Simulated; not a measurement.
`[SiH3]C1=C[SiH2]O1` + `OB(O)O` → `OB(O)O[SiH3]` + `C1=C[SiH2]O1`  (ligand exchange at the Si–C bond)

Gas-phase electronic energies from the program, PBE0-D4/def2-TZVP geometries. CCSD(T)/CBS adds triple-zeta CCSD(T) − MP2 to the extrapolated MP2 energy (def2 sets, frozen cores). This one scheme is used for every species. One conformer a species, not always the lowest.

`[SiH3]C1=C[SiH2]O1`:

```xyz
11

Si    1.075    1.345    1.020
C     0.070    0.090    0.049
C    -0.625   -1.005    0.423
Si   -0.993   -1.150   -1.365
O    -0.025    0.255   -1.337
H     2.477    1.341    0.536
H     0.494    2.698    0.835
H     1.023    0.954    2.451
H    -0.751   -1.405    1.415
H    -0.381   -2.241   -2.162
H    -2.363   -0.881   -1.865
```

`OB(O)O`:

```xyz
7

O    -0.076    1.198    0.651
B     0.000    0.000    0.000
O     1.109   -0.785    0.141
O    -1.033   -0.413   -0.792
H     0.708    1.377    1.175
H     1.044   -1.599   -0.364
H    -1.752    0.222   -0.811
```

`OB(O)O[SiH3]`:

```xyz
10

O     1.448    0.049   -0.889
B     0.936   -0.324    0.319
O     1.757   -0.873    1.263
O    -0.394   -0.143    0.567
Si   -1.580    0.490   -0.393
H     2.390   -0.121   -0.959
H     1.285   -1.095    2.068
H    -1.271    1.897   -0.749
H    -1.740   -0.317   -1.629
H    -2.830    0.438    0.402
```

`C1=C[SiH2]O1`:

Cartesian coordinates in Å:
```
C 0.320 0.861 -0.668
C -0.738 0.033 -0.692
Si 0.055 -0.676 0.796
O 1.156 0.574 0.391
H 0.622 1.685 -1.311
H -1.557 0.007 -1.389
H -0.549 -0.470 2.135
H 0.691 -2.015 0.737
```

```json
{"species": "`[SiH3]C1=C[SiH2]O1`", "CCSD/def2-TZVPP energy (Eh)": "-732.85429"}
{"species": "`OB(O)O`", "CCSD/def2-TZVPP energy (Eh)": "-252.13685"}
{"species": "`OB(O)O[SiH3]`", "CCSD/def2-TZVPP energy (Eh)": "-542.42038"}
{"species": "`C1=C[SiH2]O1`", "CCSD/def2-TZVPP energy (Eh)": "-442.60546"}
```

(1) Work out ΔE.

Largest T1 diagnostic among the species: 0.014.

## Answers

(1) ΔE = (-542.42038) + (-442.60546) − (-732.85429) − (-252.13685) = -0.03470 Eh = -91.1 kJ/mol. CCSD(T)/CBS gives -87.3 kJ/mol.

In def2-TZVPP, CCSD(T) changes the Hartree–Fock value by +20.3 kJ/mol (the triples alone add +3.4 kJ/mol) and MP2 changes it by +19.6 kJ/mol. From PBE to PBE0 (25 % exact exchange), in def2-TZVPP and without D4, ΔE moves by −6.2 kJ/mol.

Wall times of runs on species here (7 to 11 atoms): PBE0-D4/def2-TZVPP single point (4 runs), 1.3 to 3.4 s each on 2 to 4 threads; PBE0-D4/def2-TZVP relaxation (4 runs), 8.5 to 27 s each on 2 to 4 threads; CCSD(T)/def2-TZVPP single point (4 runs), 3.5 s to 2.4 min each on 2 to 4 threads, plus one NVIDIA H100 GPU for one of the runs; PBE0-D4/def2-TZVP vibrational analysis (3 runs), 1.7 to 2.8 min each on 2 to 4 threads. They ran on AMD EPYC 7R13 or Arm Neoverse V1. The hosts and some GPUs were shared, and the program was a development build.
